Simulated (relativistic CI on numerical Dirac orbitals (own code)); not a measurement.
Line list: Electric-dipole lines, Cf⁷⁹⁺

Computed by Dirac-Coulomb-Breit CI, orbitals from a KLI potential per configuration, QED by a radiative potential, unscaled Slater integrals (own radial code, finite nucleus).

Configuration list (outside the closed core [Ne]): 3s2 3p6 3d, 3s2 3p5 3d2, 3s 3p6 3d2, 3s2 3p6 4s, 3s2 3p6 4p, 3s2 3p6 4d, 3s2 3p5 3d 4s, 3s2 3p6 4f, 3s2 3p5 3d 4p, 3p6 3d3, 3p5 3d4, 3p5 3d3 4s. Double excitations out of closed p, d and f shells are left out; levels of such configurations are missing from the list, as are those of other unlisted configurations, and high levels can miss mixing partners. These lack a partner that the ground configuration has and come out too high: 3s2 3p5 3d 4p.

```
λ vac (nm)                       Lower                        Upper   A (s⁻¹)  E lower (Ry)  E upper (Ry)
   0.24108       3s2 3p6 3d 2D_3/2 [1]     3s2 3p6 4f 2F°_5/2 [144]  6.98e+14         0.000       377.986
   0.25291       3s2 3p6 3d 2D_5/2 [2]     3s2 3p6 4f 2F°_7/2 [147]  7.10e+14        20.926       381.245
   0.28029       3s2 3p6 3d 2D_5/2 [2]   3s2 3p5 3d 4s 2D°_5/2 [94]  9.99e+13        20.926       346.042
   0.28064       3s2 3p6 3d 2D_5/2 [2]      3s2 3p6 4p 2P°_3/2 [93]  1.18e+14        20.926       345.632
   0.28090       3s2 3p6 3d 2D_3/2 [1]   3s2 3p5 3d 4s 2D°_3/2 [73]  1.23e+14         0.000       324.412
   0.28104       3s2 3p6 3d 2D_3/2 [1]   3s2 3p5 3d 4s 2F°_5/2 [72]  7.40e+13         0.000       324.246
   0.28144       3s2 3p6 3d 2D_3/2 [1]   3s2 3p5 3d 4s 2F°_5/2 [71]  6.15e+13         0.000       323.789
   0.28150       3s2 3p6 3d 2D_3/2 [1]   3s2 3p5 3d 4s 2P°_1/2 [70]  1.04e+14         0.000       323.721
   0.28177       3s2 3p6 3d 2D_5/2 [2]   3s2 3p5 3d 4s 2F°_7/2 [89]  1.05e+14        20.926       344.333
   0.67541       3s2 3p6 3d 2D_3/2 [1]     3s2 3p5 3d2 2D°_3/2 [34]  6.12e+13         0.000       134.920
   0.67681       3s2 3p6 3d 2D_3/2 [1]     3s2 3p5 3d2 2P°_1/2 [33]  3.07e+13         0.000       134.641
   0.67688       3s2 3p6 3d 2D_5/2 [2]     3s2 3p5 3d2 2P°_3/2 [42]  4.05e+13        20.926       155.555
   0.68029       3s2 3p6 3d 2D_5/2 [2]     3s2 3p5 3d2 2F°_7/2 [41]  3.68e+13        20.926       154.879
   0.68239       3s2 3p6 3d 2D_5/2 [2]     3s2 3p5 3d2 2D°_5/2 [40]  3.93e+13        20.926       154.466
   0.70144       3s2 3p6 3d 2D_3/2 [1]     3s2 3p5 3d2 4G°_5/2 [32]  9.30e+12         0.000       129.914
   0.70287    3s2 3p5 3d2 4P°_5/2 [12]       3s 3p6 3d2 2F_5/2 [55]  1.39e+13        48.744       178.393
   0.70414    3s2 3p5 3d2 2G°_7/2 [14]       3s 3p6 3d2 2F_5/2 [55]  2.14e+13        48.976       178.393
   0.70446     3s2 3p5 3d2 4D°_5/2 [8]       3s 3p6 3d2 4F_5/2 [52]  1.22e+13        47.317       176.674
   0.70500   3s2 3p5 3d2 2H°_11/2 [13]       3s 3p6 3d2 2G_9/2 [54]  3.89e+13        48.751       178.010
   0.70651     3s2 3p5 3d2 4F°_5/2 [5]       3s 3p6 3d2 4F_5/2 [44]  1.70e+13        27.824       156.805
   0.70704     3s2 3p5 3d2 2G°_7/2 [6]       3s 3p6 3d2 4F_5/2 [44]  4.27e+13        27.920       156.805
   0.70715    3s2 3p5 3d2 4D°_5/2 [17]       3s 3p6 3d2 2P_3/2 [57]  2.80e+13        50.410       179.274
   0.70747   3s2 3p5 3d2 4G°_11/2 [23]       3s 3p6 3d2 4F_9/2 [59]  3.85e+13        68.453       197.259
   0.70776    3s2 3p5 3d2 2F°_7/2 [16]       3s 3p6 3d2 2G_7/2 [56]  1.25e+13        50.205       178.958
   0.70794    3s2 3p5 3d2 2F°_7/2 [26]       3s 3p6 3d2 2D_5/2 [60]  3.73e+13        70.040       198.761
   0.70823     3s2 3p5 3d2 4D°_3/2 [3]       3s 3p6 3d2 4F_3/2 [43]  2.40e+13        27.084       155.752
   0.70836     3s2 3p5 3d2 4G°_9/2 [9]       3s 3p6 3d2 4F_7/2 [51]  3.82e+13        47.654       176.298
   0.70880    3s2 3p5 3d2 4F°_7/2 [10]       3s 3p6 3d2 4F_5/2 [52]  2.54e+13        48.109       176.674
   0.70947     3s2 3p5 3d2 2P°_3/2 [7]       3s 3p6 3d2 4P_1/2 [45]  5.95e+13        30.659       159.103
   0.71031    3s2 3p5 3d2 2G°_9/2 [18]       3s 3p6 3d2 2G_7/2 [56]  1.66e+13        50.668       178.958
   0.71088    3s2 3p5 3d2 4F°_7/2 [10]       3s 3p6 3d2 4F_7/2 [51]  1.23e+13        48.109       176.298
   0.71106     3s2 3p5 3d2 4D°_1/2 [4]       3s 3p6 3d2 4F_3/2 [43]  1.56e+13        27.595       155.752
   0.71233     3s2 3p5 3d2 4F°_5/2 [5]       3s 3p6 3d2 4F_3/2 [43]  2.21e+13        27.824       155.752
   0.71387    3s2 3p5 3d2 4F°_9/2 [25]       3s 3p6 3d2 4F_9/2 [59]  1.85e+13        69.607       197.259
   0.71560    3s2 3p5 3d2 2G°_9/2 [18]       3s 3p6 3d2 2G_9/2 [54]  1.79e+13        50.668       178.010
   0.71666    3s2 3p5 3d2 2F°_7/2 [28]       3s 3p6 3d2 2F_7/2 [61]  1.98e+13        72.330       199.485
   0.72556    3s2 3p5 3d2 2F°_5/2 [21]       3s 3p6 3d2 2G_7/2 [56]  1.82e+13        53.363       178.958
    1.6887       3s2 3p6 3d 2D_3/2 [1]     3s2 3p5 3d2 2P°_1/2 [22]  4.68e+12         0.000        53.963
    1.6968       3s2 3p6 3d 2D_5/2 [2]     3s2 3p5 3d2 2P°_3/2 [31]  4.02e+12        20.926        74.633
    1.7025       3s2 3p6 3d 2D_5/2 [2]     3s2 3p5 3d2 2D°_5/2 [30]  5.10e+12        20.926        74.452
    1.7077       3s2 3p6 3d 2D_3/2 [1]     3s2 3p5 3d2 2F°_5/2 [21]  4.36e+12         0.000        53.363
    1.7257       3s2 3p6 3d 2D_3/2 [1]     3s2 3p5 3d2 2D°_3/2 [20]  3.81e+12         0.000        52.806
    1.7728       3s2 3p6 3d 2D_5/2 [2]     3s2 3p5 3d2 2F°_7/2 [28]  1.43e+12        20.926        72.330
    1.8337  3s2 3p5 3d 4s 2F°_7/2 [69]   3s2 3p5 3d 4p 2G_9/2 [137]  6.64e+12       323.605       373.302
    1.8373  3s2 3p5 3d 4s 4F°_9/2 [88]  3s2 3p5 3d 4p 4G_11/2 [197]  6.61e+12       343.749       393.347
```

Terms are leading LS components. Brackets give the number of a level in order of energy, since labels repeat. The list gives strong lines, with weight on those to low levels, without lines whose two gauges differ by over a factor of 2.5, among the lowest 200 of 570 levels, so that lines to higher ones, which can be the strongest, are missing. Levels whose partners in the same complex of configurations lie outside the list can be far off, and so can their lines. Rates are taken at the computed energies, electric ones in the length gauge.

At this charge energies of transitions that change n are usually good to better than 1 %, and those within a shell (Δn = 0) to a few per cent.

LS names give the leading component of a level, which can be under half, so a name can repeat, a term be missing and a line seem to break the LS rules.

The calculation behind this needed 0.58 s on one thread of Intel Xeon Platinum 8375C (Ice Lake). The host was shared, so the time is rough.
